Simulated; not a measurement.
Molecular dynamics of ClH5N2Si

Input:

```yaml
crystal:
  periodic: [false, false, false]
  atoms:
    - { symbol: Si, position_ang: [-0.110483, 8.2e-05, -0.01277] }
    - { symbol: H, position_ang: [-0.117933, -0.088726, 1.486735] }
    - { symbol: Cl, position_ang: [1.927783, 0.108679, -0.528435] }
    - { symbol: "N", position_ang: [-0.796966, 1.372209, -0.806321] }
    - { symbol: H, position_ang: [-1.794194, 1.568513, -0.694914] }
    - { symbol: H, position_ang: [-0.246806, 2.228534, -0.896509] }
    - { symbol: "N", position_ang: [-0.991822, -1.380598, -0.551193] }
    - { symbol: H, position_ang: [-0.912586, -2.258538, -0.033015] }
    - { symbol: H, position_ang: [-1.090891, -1.550154, -1.555778] }
basis:
  gaussian: { orbitals: def2-SVP }
hamiltonian:
  xc: pbe
  dispersion: d4
md:
  timestep: 1.0
  n_steps: 150
  ensemble: nvt_nose_hoover
  temperature: 2000.0
  initial_velocities: maxwell_boltzmann
  seed: 55650
  temperature_schedule:
    - { n_steps: 37, end_temperature: 2000.0 }
    - { n_steps: 113, end_temperature: 500.0 }
```

Launched with:

```bash
$ dft run input.yaml --threads 1 --pin off --max-ram 2048MiB --backend cpu --events-out ev --progress --plain --runs-dir out
```

It starts from a relaxed structure.

Output, in part (step lines, the closing report, with atoms numbered from 0):

```
md step     0: t =     0.00 fs  T =  2000.0 K (target 2000.0 K)  F+E_penalty+E_count = -23443.23897979 eV  E_kin = 1.809640 eV  conserved = -23441.42933980 eV  (27 SCF iters)
[... lines left out ...]
Total energy: -23441.78522281 eV, -861.4697175254 hartree
Atom 0 at    -0.178038    -0.132487    -0.179523 Å, force    -1.608144     3.688791     0.782664 eV/Å
Atom 1 at    -0.996449     0.071387     1.129719 Å, force     1.018805    -0.361996     0.063631 eV/Å
Atom 2 at     1.952396     0.195834    -0.449842 Å, force    -1.017101    -1.010796     0.184836 eV/Å
Atom 3 at    -0.608545     1.670099    -0.602945 Å, force    -1.148328    -2.845855     1.539248 eV/Å
Atom 4 at    -0.375601     2.026809    -1.526031 Å, force    -0.436890     0.310918    -0.442869 eV/Å
Atom 5 at    -1.626992     1.793586    -0.235213 Å, force     1.900886     0.113322    -1.336198 eV/Å
Atom 6 at    -1.058270    -1.613125    -0.627821 Å, force     1.758365     0.387075    -0.509110 eV/Å
Atom 7 at    -0.447400    -2.234768    -1.202242 Å, force    -0.852470    -0.176058     0.355503 eV/Å
Atom 8 at    -1.394257    -2.037121     0.261096 Å, force     0.384877    -0.105401    -0.637706 eV/Å
Dipole moment:    -0.272341    -0.404919    -0.145727 e Å
```

The steps, from the saved trajectory:

```json
{"time (fs)": "0.0", "T (K)": "2000", "potential energy less start (eV)": "0.000", "conserved less start (meV/atom)": "0.00"}
{"time (fs)": "5.0", "T (K)": "1715", "potential energy less start (eV)": "0.264", "conserved less start (meV/atom)": "0.66"}
{"time (fs)": "10.0", "T (K)": "1519", "potential energy less start (eV)": "0.441", "conserved less start (meV/atom)": "0.50"}
{"time (fs)": "15.0", "T (K)": "1016", "potential energy less start (eV)": "0.899", "conserved less start (meV/atom)": "0.53"}
{"time (fs)": "20.0", "T (K)": "752", "potential energy less start (eV)": "1.145", "conserved less start (meV/atom)": "0.83"}
{"time (fs)": "25.0", "T (K)": "928", "potential energy less start (eV)": "0.988", "conserved less start (meV/atom)": "0.48"}
{"time (fs)": "30.0", "T (K)": "1317", "potential energy less start (eV)": "0.646", "conserved less start (meV/atom)": "0.38"}
{"time (fs)": "35.0", "T (K)": "935", "potential energy less start (eV)": "1.007", "conserved less start (meV/atom)": "0.66"}
{"time (fs)": "40.0", "T (K)": "1024", "potential energy less start (eV)": "0.945", "conserved less start (meV/atom)": "1.05"}
{"time (fs)": "45.0", "T (K)": "981", "potential energy less start (eV)": "0.999", "conserved less start (meV/atom)": "0.88"}
{"time (fs)": "50.0", "T (K)": "1188", "potential energy less start (eV)": "0.837", "conserved less start (meV/atom)": "1.28"}
{"time (fs)": "55.0", "T (K)": "1168", "potential energy less start (eV)": "0.883", "conserved less start (meV/atom)": "1.46"}
{"time (fs)": "60.0", "T (K)": "1177", "potential energy less start (eV)": "0.906", "conserved less start (meV/atom)": "1.72"}
{"time (fs)": "65.0", "T (K)": "1333", "potential energy less start (eV)": "0.803", "conserved less start (meV/atom)": "2.47"}
{"time (fs)": "70.0", "T (K)": "1567", "potential energy less start (eV)": "0.628", "conserved less start (meV/atom)": "1.77"}
{"time (fs)": "75.0", "T (K)": "1399", "potential energy less start (eV)": "0.827", "conserved less start (meV/atom)": "2.51"}
{"time (fs)": "80.0", "T (K)": "1482", "potential energy less start (eV)": "0.787", "conserved less start (meV/atom)": "1.86"}
{"time (fs)": "85.0", "T (K)": "1269", "potential energy less start (eV)": "1.023", "conserved less start (meV/atom)": "2.29"}
{"time (fs)": "90.0", "T (K)": "970", "potential energy less start (eV)": "1.326", "conserved less start (meV/atom)": "2.15"}
{"time (fs)": "95.0", "T (K)": "1008", "potential energy less start (eV)": "1.321", "conserved less start (meV/atom)": "2.32"}
{"time (fs)": "100.0", "T (K)": "1379", "potential energy less start (eV)": "1.018", "conserved less start (meV/atom)": "1.96"}
{"time (fs)": "105.0", "T (K)": "1592", "potential energy less start (eV)": "0.874", "conserved less start (meV/atom)": "2.20"}
{"time (fs)": "110.0", "T (K)": "1380", "potential energy less start (eV)": "1.102", "conserved less start (meV/atom)": "1.87"}
{"time (fs)": "115.0", "T (K)": "1458", "potential energy less start (eV)": "1.062", "conserved less start (meV/atom)": "1.27"}
{"time (fs)": "120.0", "T (K)": "1302", "potential energy less start (eV)": "1.235", "conserved less start (meV/atom)": "1.56"}
{"time (fs)": "125.0", "T (K)": "1578", "potential energy less start (eV)": "1.001", "conserved less start (meV/atom)": "0.07"}
{"time (fs)": "130.0", "T (K)": "1442", "potential energy less start (eV)": "1.160", "conserved less start (meV/atom)": "1.44"}
{"time (fs)": "135.0", "T (K)": "1559", "potential energy less start (eV)": "1.055", "conserved less start (meV/atom)": "-0.50"}
{"time (fs)": "140.0", "T (K)": "1221", "potential energy less start (eV)": "1.386", "conserved less start (meV/atom)": "1.03"}
{"time (fs)": "145.0", "T (K)": "1232", "potential energy less start (eV)": "1.372", "conserved less start (meV/atom)": "-0.01"}
{"time (fs)": "150.0", "T (K)": "1150", "potential energy less start (eV)": "1.454", "conserved less start (meV/atom)": "0.80"}
```

All steps were run. The conserved energy stayed within 3.6 meV per atom of its start (net change 0.8 meV per atom), so there is no drift, though single steps change it by up to 27 meV in the whole system, a sign of fast motions only just resolved. The schedule's set-point averaged 998 K over the second half and the system 1323 K, so it lags behind the ramp. A run of 0.15 ps of so small a system gives no equilibrium averages.

The same pairs are bonded in the first frame and the last. Pairs count as bonded within 1.25 times the sum of covalent radii (0.12 Å more for H–H).

Last frame:

```xyz
9
Properties=species:S:1:pos:R:3
Si -0.178 -0.133 -0.179
H -0.996 0.071 1.130
Cl 1.952 0.196 -0.450
N -0.609 1.670 -0.603
H -0.376 2.027 -1.526
H -1.627 1.794 -0.235
N -1.058 -1.613 -0.628
H -0.447 -2.235 -1.202
H -1.394 -2.037 0.261
```

Run time: 5.9 min on 1 thread of AMD EPYC 7B13 (Zen 3), on a shared host, peak memory 0.14 GiB.
